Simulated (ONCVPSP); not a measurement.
## cobalt: ONCV pseudisation with PBEsol, scalar-relativistic reference atom.

cobalt, optimised norm-conserving Vanderbilt (ONCV), made with ONCVPSP 4.0.1 (PBEsol, scalar-relativistic). Core [Ar], reference 3d7 4s2. Waves: 4s: rc 2.05 bohr, ncon 5, nbas 10, qcut 3.9 1/bohr, 2 projectors, debl 1 Ha; p scattering state at 0.33 Ha: rc 1.95 bohr, ncon 4, nbas 8, qcut 4.9 1/bohr, 1 projector; 3d: rc 1.35 bohr, ncon 5, nbas 10, qcut 11.1 1/bohr, 1 projector. Local part: polynomial inside 1.05 bohr (lpopt 1, dvloc0 1 Ha). Core correction: Teter function fitted to the true core (icmod 2), fcfact 0.55.

Results:

| Property | Result |
| --- | --- |
| Cutoffs needed | 54 Ha and 60 Ha (the cutoffs (Ha) at which the residual kinetic energy of the hardest occupied pseudo-wave falls to 1 and 0.1 mHa per electron) |
| Ghost test | no bound ghost flagged; GHOST(+) flagged for s at 0.20 eV, p at 32.4 eV |
| Configuration tests | 4 of 4 tests not solved or not reliable |
| rms error of d²Exc/dni dnj | 10.77 mHa without and 3.71 mHa with the model core |

Generation and tests took about 3.3 s on one core of a shared server CPU.
